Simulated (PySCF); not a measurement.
Electron correlation in At (astatine, neutral)

[Xe] 4f14 5d10 6s1 6p6, 2S determinant (an excited configuration). All numbers are calculated (PySCF 2.14, scalar relativity by spin-free X2C-1e, in aug-cc-pwCVTZ-DK3 (11s10p8d5f1g, 125 functions)). Frozen: [Xe] 4f14 5d10; 7 electrons correlated.

| level | correlation energy (mhartree) |
| --- | --- |
| CCSD | -258.79 |
| (T) | -233.86 |
| CCSD(T) | -492.65 |

Diagnostics: T1 = 0.082, D1 = 0.2842, largest double amplitude 1.021.

T1 exceeds 0.03, a sign that the reference determinant is poor. A double-excitation amplitude exceeds 0.15, a sign of near-degeneracy.

Cost of the coupled-cluster step: of the order of 40 core-seconds, for 7 correlated electrons.

Iterations:

```
CC2 = 0
CCSD nocc = (np.int64(4), np.int64(3)), nmo = (86, 86)
frozen orbitals [[0, 1, 2, 3, 4, 5, 6, 7, 8, 9, 10, 11, 12, 13, 14, 15, 16, 17, 18, 19, 20, 21, 22, 23, 24, 25, 26, 27, 28, 29, 30, 31, 32, 33, 34, 35, 36, 37, 38], [0, 1, 2, 3, 4, 5, 6, 7, 8, 9, 10, 11, 12, 13, 14, 15, 16, 17, 18, 19, 20, 21, 22, 23, 24, 25, 26, 27, 28, 29, 30, 31, 32, 33, 34, 35, 36, 37, 38]]
max_cycle = 100
direct = 0
conv_tol = 1e-08
conv_tol_normt = 1e-06
diis_space = 8
diis_start_cycle = 0
Init t2, MP2 energy = -0.167115357319485
Init E_corr(UCCSD) = -0.167115357319904
cycle = 1  E_corr(UCCSD) = -0.197986999263821  dE = -0.0308716419  norm(t1,t2) = 0.238343
cycle = 2  E_corr(UCCSD) = -0.220134203279408  dE = -0.022147204  norm(t1,t2) = 0.234116
cycle = 3  E_corr(UCCSD) = -0.254350406269574  dE = -0.034216203  norm(t1,t2) = 0.224551
cycle = 4  E_corr(UCCSD) = -0.238658733272018  dE = 0.015691673  norm(t1,t2) = 0.174752
cycle = 5  E_corr(UCCSD) = -0.22900062073076  dE = 0.00965811254  norm(t1,t2) = 0.258562
cycle = 6  E_corr(UCCSD) = -0.237506306546861  dE = -0.00850568582  norm(t1,t2) = 0.235134
cycle = 7  E_corr(UCCSD) = -0.25072435575433  dE = -0.0132180492  norm(t1,t2) = 0.196034
cycle = 8  E_corr(UCCSD) = -0.253064582131049  dE = -0.00234022638  norm(t1,t2) = 0.148927
cycle = 9  E_corr(UCCSD) = -0.260854684255643  dE = -0.00779010212  norm(t1,t2) = 0.105837
cycle = 10  E_corr(UCCSD) = -0.254513460022156  dE = 0.00634122423  norm(t1,t2) = 0.0488742
cycle = 11  E_corr(UCCSD) = -0.259975442945468  dE = -0.00546198292  norm(t1,t2) = 0.0461812
cycle = 12  E_corr(UCCSD) = -0.258826848766362  dE = 0.00114859418  norm(t1,t2) = 0.013427
cycle = 13  E_corr(UCCSD) = -0.258769836708475  dE = 5.70120579e-05  norm(t1,t2) = 0.000425647
cycle = 14  E_corr(UCCSD) = -0.258769849892032  dE = -1.31835567e-08  norm(t1,t2) = 0.000282951
cycle = 15  E_corr(UCCSD) = -0.258795468971271  dE = -2.56190792e-05  norm(t1,t2) = 0.000254331
cycle = 16  E_corr(UCCSD) = -0.258792886160228  dE = 2.58281104e-06  norm(t1,t2) = 1.81708e-05
cycle = 17  E_corr(UCCSD) = -0.258793891994717  dE = -1.00583449e-06  norm(t1,t2) = 1.1907e-05
cycle = 18  E_corr(UCCSD) = -0.258793891600638  dE = 3.94078603e-10  norm(t1,t2) = 6.40602e-07
UCCSD converged
E(UCCSD) = -22864.37895133007  E_corr = -0.258793891600638
UCCSD(T) correction = -0.233864934257168
```
